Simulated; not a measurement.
The numbers below are computed, except where a source is named.
Bh+, 106 electrons, occupied as [Rn] 5f14 6d3 7s2 7p1 (not the ground configuration). Code: a radial shooting solver on a logarithmic mesh with Libxc functionals. Model: scalar-relativistic Kohn-Sham, BLYP, spin-unpolarised, spherical densities, finite nucleus; Fermi nuclear charge, rms radius 5.97 fm (estimated from 0.836 A^(1/3) + 0.57 fm).

Normalised radial functions P(r) = r R(r), r in bohr:

| r | 6s | 6p | 7s |
|---|---|---|---|
| 0.00145 | 0.1439 | 0.0081 | 0.0530 |
| 0.001701 | 0.1529 | 0.0104 | 0.0564 |
| 0.001997 | 0.1612 | 0.0132 | 0.0594 |
| 0.002343 | 0.1682 | 0.0168 | 0.0620 |
| 0.00275 | 0.1734 | 0.0213 | 0.0639 |
| 0.003253 | 0.1762 | 0.0272 | 0.0649 |
| 0.003817 | 0.1752 | 0.0343 | 0.0646 |
| 0.004479 | 0.1698 | 0.0430 | 0.0626 |
| 0.005257 | 0.1588 | 0.0537 | 0.0585 |
| 0.006169 | 0.1411 | 0.0665 | 0.0520 |
| 0.007239 | 0.1157 | 0.0817 | 0.0426 |
| 0.008495 | 0.0819 | 0.0994 | 0.0302 |
| 0.009969 | 0.0394 | 0.1193 | 0.0145 |
| 0.01179 | -0.0137 | 0.1420 | -0.0051 |
| 0.01384 | -0.0704 | 0.1641 | -0.0260 |
| 0.01624 | -0.1294 | 0.1848 | -0.0477 |
| 0.01906 | -0.1847 | 0.2013 | -0.0681 |
| 0.02236 | -0.2285 | 0.2098 | -0.0842 |
| 0.02625 | -0.2513 | 0.2055 | -0.0926 |
| 0.0308 | -0.2431 | 0.1835 | -0.0895 |
| 0.03614 | -0.1960 | 0.1396 | -0.0721 |
| 0.04275 | -0.1018 | 0.0678 | -0.0373 |
| 0.05017 | 0.0235 | -0.0218 | 0.0089 |
| 0.05888 | 0.1635 | -0.1220 | 0.0605 |
| 0.0691 | 0.2857 | -0.2147 | 0.1054 |
| 0.08108 | 0.3494 | -0.2749 | 0.1287 |
| 0.09515 | 0.3180 | -0.2762 | 0.1167 |
| 0.1117 | 0.1763 | -0.2007 | 0.0639 |
| 0.131 | -0.0521 | -0.0508 | -0.0206 |
| 0.155 | -0.3089 | 0.1506 | -0.1150 |
| 0.1819 | -0.4652 | 0.3197 | -0.1713 |
| 0.2135 | -0.4426 | 0.3917 | -0.1605 |
| 0.2505 | -0.2121 | 0.3134 | -0.0725 |
| 0.294 | 0.1587 | 0.0864 | 0.0657 |
| 0.345 | 0.5155 | -0.2178 | 0.1944 |
| 0.4048 | 0.6801 | -0.4757 | 0.2453 |
| 0.4751 | 0.5414 | -0.5626 | 0.1782 |
| 0.562 | 0.0955 | -0.4010 | -0.0022 |
| 0.6595 | -0.4555 | -0.0423 | -0.2059 |
| 0.7739 | -0.9265 | 0.3979 | -0.3482 |
| 0.9082 | -1.1732 | 0.7805 | -0.3613 |
| 1.066 | -1.1616 | 1.0042 | -0.2285 |
| 1.251 | -0.9565 | 1.0359 | 0.0136 |
| 1.468 | -0.6691 | 0.9079 | 0.2950 |
| 1.722 | -0.3997 | 0.6909 | 0.5401 |
| 2.038 | -0.1952 | 0.4488 | 0.6978 |
| 2.391 | -0.0824 | 0.2585 | 0.7303 |
| 2.806 | -0.0287 | 0.1285 | 0.6600 |
| 3.293 | -0.0080 | 0.0543 | 0.5228 |
| 3.864 | -0.0017 | 0.0191 | 0.3637 |
| 4.535 | -0.0003 | 0.0054 | 0.2209 |
| 5.321 | 0.0000 | 0.0012 | 0.1156 |
| 6.245 | 0.0000 | 0.0002 | 0.0510 |
| 7.387 | 0.0000 | 0.0000 | 0.0176 |
| 8.669 | 0.0000 | 0.0000 | 0.0051 |
| 10.17 | 0.0000 | 0.0000 | 0.0011 |
| 11.94 | 0.0000 | 0.0000 | 0.0002 |

6s: eigenvalue -110.72 eV, 5 radial nodes at r = 0.0113, 0.0488, 0.127, 0.276, 0.578 bohr, <r> = 1.05 bohr, 90 % of the charge inside 1.48 bohr. 6p: eigenvalue -56.603 eV, 4 radial nodes at r = 0.0484, 0.137, 0.308, 0.670 bohr, <r> = 1.32 bohr, 90 % of the charge inside 1.89 bohr. 7s: eigenvalue -16.777 eV, 6 radial nodes at r = 0.0113, 0.0488, 0.126, 0.273, 0.561, 1.24 bohr, <r> = 2.62 bohr, 90 % of the charge inside 3.77 bohr.

Run time: the calculation behind this took 0.23 s on one thread (processor not recorded).
